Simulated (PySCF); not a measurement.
# Partners of BeCl2

Gas-phase complexes of BeCl2, each in one structure from a short search with a few starts, optimised by PBE0-D3(BJ)/def2-SVPD; other ways of binding may lie lower. Energies in kcal/mol, wB97M-D3(BJ)/def2-TZVPD, counterpoise-corrected (PySCF): interaction is complex less parts frozen as they stand in it, binding adds what it costs to deform them. Contacts are written partner···BeCl2; electrostatic, Pauli and orbital are terms of the uncorrected same energy, whose rest is dispersion or correlation.

Frequency runs check all these structures; these show no clear imaginary mode.

Problem. Order these partners of BeCl2 by binding energy, strongest first: NaCl, LiCl, ethylene, LiF, fluoromethane.

Solution. LiF (-57.2), NaCl (-41.7), LiCl (-40.5), fluoromethane (-11.2), ethylene (-8.4).
```csv
partner,contact,distance (Å),binding,interaction,electrostatic,Pauli,orbital
LiF,F···Be,1.52,-57.2,-83.7,-112.1,90.6,-61.3
NaCl,Cl···Be,2.00,-41.7,-66.8,-79.3,69.9,-56.0
LiCl,Cl···Be,2.01,-40.5,-65.2,-78.8,73.7,-58.4
fluoromethane,F···Be,1.70,-11.2,-21.0,-36.5,43.2,-26.4
ethylene,C···Be,2.25,-8.4,-17.4,-27.2,36.9,-24.7
```

Time and hardware: 10 timed runs behind this (inputs of 5 to 9 atoms) needed 31 s to 6.8 min of wall time each (median 90 s), on one thread of Arm Neoverse V1 or Arm Neoverse V2. The hosts were shared with other jobs.
